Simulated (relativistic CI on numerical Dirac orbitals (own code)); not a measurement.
## Slater and spin-orbit integrals, Bk XXIX

These numbers are calculated, not measured: Dirac-Coulomb-Breit CI, KLI orbitals optimised for each configuration, model QED, unscaled Slater integrals (own radial code, finite nucleus).

Slater integrals F^k, G^k are unscaled and averaged over j, outside the closed core [Kr] 4d10 4f14; ζ comes from projecting the Hamiltonian with its Breit term on Σ l·s of the shell.

- 5s2 5p6 5d: ζ(5d) = 52253 cm⁻¹; <r>(5d) = 0.6797, <r^2>(5d) = 0.5189 (bohr units).
- 5s2 5p6 5f: ζ(5f) = 8494.6 cm⁻¹; <r>(5f) = 0.7366, <r^2>(5f) = 0.6147 (bohr units).
- 5s2 5p5 5d2: ζ(5p) = 503490, F^2(5d,5d) = 153510, F^4(5d,5d) = 106380, F^2(5p,5d) = 158580, G^1(5p,5d) = 196680, G^3(5p,5d) = 125850, ζ(5d) = 52454 cm⁻¹; <r>(5p) = 0.6224, <r^2>(5p) = 0.4336, <r>(5d) = 0.6792, <r^2>(5d) = 0.5181 (bohr units).

(1) Give the Racah parameters of the d shell in 5s2 5p5 5d2.

Averages of the first 10 configurations, taken without configuration mixing, which lowers the lowest level and can move excited configurations by several eV; other configurations of the list can lie among them:

```csv
Configuration,Parity,States,Average energy above the lowest level (eV)
5s2 5p6 5d,even,10,11.1
5s2 5p6 5f,odd,14,169.4
5s2 5p5 5d2,odd,270,171.1
5s2 5p6 6s,even,2,185.0
5s2 5p6 5g,even,18,306.3
5s 5p6 5d2,even,90,318.5
5s2 5p5 5d 5f,even,840,328.0
5s2 5p6 6p,odd,6,247.3
5s2 5p5 5d 5g,odd,1080,465.3
5s 5p6 5d 5f,odd,280,475.9
```

Results:

(1) B = F²/49 − 5F⁴/441 = 1927 cm⁻¹ and C = 35F⁴/441 = 8443 cm⁻¹.

Time and hardware: the calculation behind this took 2 s (wall time) on one thread of Arm Neoverse V2. The host was shared with other jobs, which can slow a run.
